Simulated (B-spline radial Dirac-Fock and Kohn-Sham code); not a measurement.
The Fl atom: differential elastic cross section for positrons at 125 eV

Method: relativistic (Dirac) partial waves in the static field of the Dirac-Fock atom, without polarisation or absorption potentials. Computed with a radial B-spline solver. Below a few hundred eV the neglected polarisation potential matters, most of all at small angles.

```tsv
θ (°)	dσ/dΩ (a₀²/sr)
0	97.3
0.5	97.1
1	96.5
2	94.3
4	86.0
8	61.3
12	37.8
16	21.9
24	7.63
32	3.41
45	1.53
60	0.842
75	0.530
90	0.372
105	0.284
120	0.230
135	0.197
150	0.177
165	0.167
180	0.163
```

The total elastic cross section is 24.1 a₀², the first transport cross section 5.03 a₀² and the second, weighted with (3/2) sin²θ, 8.30 a₀². The mean deflection is ⟨1 − cos θ⟩ = 0.209, and 6.3 % of the collisions scatter beyond 90°.

Phase shifts modulo π (rad) for κ = −1 to −5: -0.372, 0.803, -1.513, -0.962, -0.609.
